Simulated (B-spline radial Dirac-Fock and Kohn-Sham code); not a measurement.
**Photoelectron lines of Cf at 2040 eV**

System: neutral californium, configuration [Rn] 5f10 7s2.

These are calculated numbers from a radial B-spline solver; the model is the independent-particle Dirac-Slater model, thresholds from Dirac-Fock. The asymmetry parameter β is from the dipole term alone. Kinetic energies are from the vacuum level. Open shells are spread statistically over j, without multiplet splitting.

```
subshell  electrons  binding (eV)  kinetic (eV)  σ (kb)     β
      4s          2        1825.2         214.8    18.7  1.26
   4p1/2          2        1634.2         405.8    16.3  0.54
   4p3/2          4        1301.1         738.9    80.3  0.90
   4d3/2          4        1000.2        1039.8     114  0.75
   4d5/2          6         940.4        1099.6     170  1.06
   4f5/2          6         542.4        1497.6     175  0.98
   4f7/2          8         526.6        1513.4     221  0.99
      5s          2         426.0        1614.0    7.07  1.51
   5p1/2          2         346.7        1693.3    6.57  1.40
   5p3/2          4         263.6        1776.4    22.8  1.33
   5d3/2          4         145.5        1894.5    24.7  1.13
   5d5/2          6         133.0        1907.0    35.5  1.35
   5f5/2       4.29          7.73        2032.3    11.9  1.11
   5f7/2       5.71          5.99        2034.0    14.6  1.11
      6s          2         64.12        1975.9    1.54  1.55
   6p1/2          2         38.67        2001.3    1.22  1.49
   6p3/2          4         25.27        2014.7    3.44  1.39
      7s          2          5.19        2034.8   0.121  1.55
```

Branching ratios of the spin-orbit partners (statistical value in brackets): 4p 4.93 (2.00), 4d 1.49 (1.50), 4f 1.26 (1.33), 5p 3.47 (2.00), 5d 1.44 (1.50), 5f 1.22 (1.33), 6p 2.81 (2.00).

Run: 12 s of CPU time on 1 thread of Neoverse-N1 (shared host), peak memory 0.52 GiB.
